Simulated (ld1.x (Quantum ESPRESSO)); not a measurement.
**Building the PAW potential for manganese (Mn) (PBE, scalar-relativistic).**

```json
{"Element": "manganese", "Generator": "ld1.x (Quantum ESPRESSO) 7.5", "Type": "PAW", "Functional": "PBE", "Relativity": "scalar-relativistic", "Frozen core": "[Ar]", "Valence charge": "7", "Reference configuration": "3d5 4s1 4p0 (charge +1)", "Partial waves": "4s (bound): rcut 2.05, rcutus 2.70 bohr; 4s channel at 0.35 Ry: rcut 2.05, rcutus 2.70 bohr; 4p (bound, empty): rcut 2.70, rcutus 3.00 bohr; 4p channel at 0.2 Ry: rcut 2.70, rcutus 3.00 bohr; 3d (bound): rcut 1.20, rcutus 1.50 bohr; 3d channel at 3.3 Ry: rcut 1.20, rcutus 1.50 bohr", "Local potential": "all-electron potential smoothed inside 2.10 bohr (lloc = -1)", "Core correction": "Bessel-smoothed model core, default radius (core density twice the valence density)", "Augmentation charge": "BESSEL, radius 0.85 bohr"}
```

All-electron outer shells of the reference configuration (PBE, scalar-relativistic, ld1.x):

| shell | level (eV) | outermost node (bohr) | outermost maximum (bohr) |
| --- | --- | --- | --- |
| 3p | -62.83 | 0.31 | 0.75 |
| 3d | -14.91 | – | 0.76 |
| 4s | -11.88 | 1.05 | 2.38 |
| 4p | -7.19 | 1.15 | 2.95 |

Task: Does the generator finish with these settings?

Result: Yes, a potential is produced and its reference levels are reproduced.

Task: Estimate the cutoffs (Ry, on a coarse ladder) from which the occupation-weighted sum of valence levels, in a spherical-Bessel basis at the reference potential, stays within 10 and 1 mRy of its value at 400 Ry.

Result: 45 Ry and 80 Ry.

Task: What does a ghost test show?

Result: No extra level below or beside the all-electron valence levels (s, p, d, f tested).

Task: Is the overlap operator S = 1 + Σ q|β⟩⟨β| positive definite (Bessel basis up to 400 Ry)?

Result: Yes: its lowest eigenvalue is 0.20 (d channel).

Task: Which valence shell sets the plane-wave cutoff?

Result: 3d: its level needs 50 Ry to come within 1 mRy, against 6 Ry for 4s.

Task: Tests: 3d5 4s2 4p0; 3d5 4s0 4p0; 3d4 4s0 4p0; 3d5.5 4s1.5 4p0; 3d3 4s0 4p0; 3d5 4s0 4p2; 3d6 4s0 4p0. Which has the largest error in its energy relative to the reference configuration, and how large is it?

Result: 3d3 4s0 4p0, with -1904 meV (all-electron minus pseudo) on +98.88 eV.

The calculation behind this took 3.7 s of wall time on one thread (processor not recorded).
